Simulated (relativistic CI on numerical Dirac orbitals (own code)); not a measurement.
Ds³⁷⁺: sensitivity of the levels to the model

Base calculation: Dirac-Coulomb-Breit CI, KLI orbitals optimised for each configuration, a model potential for QED, unscaled Slater integrals.

CI space (outside the closed core [Kr] 4d10 4f14): 5s²5p⁶5d⁵, 5s²5p⁶5d⁴5f, 5s²5p⁵5d⁶, 5s²5p⁶5d⁴5g, 5s²5p⁶5d⁴6s, 5s²5p⁵5d⁵5f, 5s5p⁶5d⁶, 5s²5p⁶5d³5f6s, 5s²5p⁶5d⁴6p, 5s²5p⁵5d⁵5g, 5s5p⁶5d⁵5f, 5s²5p⁶5d³6s6p, 5s²5p⁶5d⁴6d, 5s²5p⁶5d⁴7s, 5s²5p⁶5d³6s², 5s²5p⁶5d²5f6s², 5s²5p⁶5d²5g6s², 5s²5p⁵5d³5f6s², 5p⁶5d⁷, 5p⁵5d⁸, 5p⁵5d⁷5f. Double excitations out of closed p, d and f shells are left out; levels of such configurations are missing from the list, as are those of other unlisted configurations, and high levels can miss mixing partners. These lack a partner that the ground configuration has and come out too high: 5s²5p⁵5d⁵5g.

Variants: (1) QED terms removed; (2) only the first 3 configurations. Shifts of the energy above 5s²5p⁶5d⁵ ²D5/2, in cm⁻¹, for the lowest level and the first level of each name with at least 55 % of one term (blank where a level changes its place among those of its configuration and J or its character, or is not in the variant):

```csv
Level,Base,Δ(1),Δ(2)
5s²5p⁶5d⁵ ²D5/2,0,0,0
5s²5p⁶5d⁵ ²D3/2,368088,-521,-2017
5s²5p⁶5d⁵ ⁴G9/2,547246,-1013,+3813
5s²5p⁶5d⁵ ²I13/2,558092,-1014,+5762
5s²5p⁶5d⁵ ⁴D1/2,558868,-1015,+1987
5s²5p⁶5d⁵ ²G7/2,588386,-1012,+3974
5s²5p⁶5d⁵ ⁴F5/2,595297,-1015,-629
5s²5p⁶5d⁵ ²P3/2,672967,-1008,+3118
5s²5p⁵5d⁶ ⁴H°13/2,1832520,+2464,-21428
```

At this charge energies of transitions that change n are usually good to better than 1 %, and those within a shell (Δn = 0) to a few per cent. Terms inside the open d or f shell come out 10 to 20 % too wide with unscaled integrals.

Ionisation energy from the two ground configurations alone: base 1289.94 eV. The NIST ASD value (theoretical) is 1290 eV.

LS names give the leading component of a level, which can be under half, so a name can repeat, a term be missing and a line seem to break the LS rules.

Time and hardware: 3 timed runs behind this took 0.67 to 18 s of wall time each, on one thread of Arm Neoverse V1. The hosts were shared, so the times are rough.
